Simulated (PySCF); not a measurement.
BAt: energy against distance

Set-up: basis B def2-TZVPP, At def2-TZVPP with ECP60; scalar-relativistic core potentials; PySCF 2.14. Energies in eV from B + At in their ground configurations at the same level. State: ¹Σ⁺ (singlet), closed shell.

All columns are PBE0. A positive dipole means B(−)At(+).

```tsv
R (Å)	E (eV)	μ (D)	Mulliken charge on B (basis-dependent)	HOMO (eV)	LUMO (eV)	Mayer bond order	⟨S²⟩
1.920	-2.626	3.21	-0.26	-6.27	-1.83	1.69	0.00
2.010	-3.082	2.71	-0.19	-6.52	-1.97	1.63	0.00
2.099	-3.331	2.19	-0.14	-6.76	-2.12	1.58	0.00
2.166	-3.418	1.79	-0.09	-6.93	-2.24	1.54	0.00
2.233	-3.441	1.38	-0.05	-7.08	-2.35	1.51	0.00
2.300	-3.413	0.98	-0.01	-7.21	-2.47	1.47	0.00
2.389	-3.319	0.45	0.04	-7.36	-2.63	1.42	0.00
2.501	-3.136	-0.19	0.09	-7.49	-2.83	1.36	0.00
2.635	-2.858	-0.93	0.15	-7.44	-3.07	1.30	0.00
2.814	-2.442	-1.86	0.20	-7.18	-3.36	1.22	0.00
```

A fit through these points gives, at Re = 2.227 Å, μ = 1.42 D and dμ/dR = -6.00 D/Å; the reduced mass is 10.46 u.

How strong is the fundamental in the double-harmonic approximation, I = 42.26·(dμ/dR)²/μred km/mol?

I = 42.26·(-6.00)²/10.46 = 145 km/mol at PBE0.

Spin–orbit coupling is left out, which matters for elements this heavy, above all for dissociation energies.
